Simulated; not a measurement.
Abridged output of a molecular run:

```
Functional definition: HF
1614 factors; integrals over basis functions are off by at most 1.1e-3 eV
mean field evaluation 1: about -10562.5270 eV, gradient 4.3e1 eV
mean field evaluation 2: about -10562.7044 eV, gradient 4.3e1 eV
mean field evaluation 4: about -10567.5910 eV, gradient 4.0e0 eV
mean field evaluation 8: about -10567.6584 eV, gradient 1.9e-1 eV
mean field -10567.65860298 eV, -388.3542906431 hartree, gradient 1.4e-6 eV, S^2 0.000000; 0 other end points of the search recorded, 0 dependent functions left out
9 core orbitals not correlated: weight in the atoms' cores, before any rotation towards them, 1.000 or more for the frozen orbitals, at most 0.000 for the correlated occupied ones
reference -10567.65860298 eV, -388.3542906431 hartree; 13, 13 occupied and 256, 256 virtual orbitals, 1614 factors
second order -18.53857567 eV of doubles, -0.00000000 eV of singles
cycle   1  -19.35448443 eV  change   -8.2e-1 eV  update   9.7e-2
cycle   2  -19.87888118 eV  change   -5.2e-1 eV  update   2.9e-2
cycle   3  -19.96957229 eV  change   -9.1e-2 eV  update   1.5e-2
cycle   4  -19.95860895 eV  change    1.1e-2 eV  update   4.6e-3
cycle   5  -19.95819098 eV  change    4.2e-4 eV  update   2.2e-3
cycle   6  -19.95842982 eV  change   -2.4e-4 eV  update   6.6e-4
cycle   7  -19.95819998 eV  change    2.3e-4 eV  update   2.5e-4
cycle   8  -19.95821518 eV  change   -1.5e-5 eV  update   9.5e-5
cycle   9  -19.95825262 eV  change   -3.7e-5 eV  update   3.6e-5
cycle  10  -19.95823780 eV  change    1.5e-5 eV  update   1.5e-5
perturbative correction -0.80224696 eV, -0.0294820320 hartree
Total energy: -10588.41908774 eV, -389.1172243862 hartree
```

Its atoms:

Cartesian coordinates in Å:
```
B -1.717 0.466 -0.523
C -0.673 0.181 0.525
Al -0.227 -1.663 -0.166
B 0.775 0.386 0.051
N 1.766 1.217 0.549
H -1.441 0.393 -1.692
H -2.843 0.748 -0.226
H -0.925 0.326 1.573
H -0.758 -2.232 -1.540
H 0.585 -2.577 0.845
H 1.156 -0.353 -0.883
H 2.705 1.238 0.191
H 1.596 1.870 1.295
```

**Question.** Which basis set was used?
A. def2-SVPD
B. cc-pV(Q+d)Z
C. def2-TZVPP
D. def2-SVP

**Answer.** C. It gives 278 functions.

**Question.** Write the keys of the input that set method, charge and spin (a neutral closed shell needs none for the last two).

**Answer.** 
```yaml
correlation: {method: ccsd_t}
```

Wall-clock time of a run on this molecule (13 atoms): CCSD(T)/def2-TZVPP single point, 3.6 min. It ran on 4 threads of AMD EPYC 7R43. The host was shared, and the program was a development build.
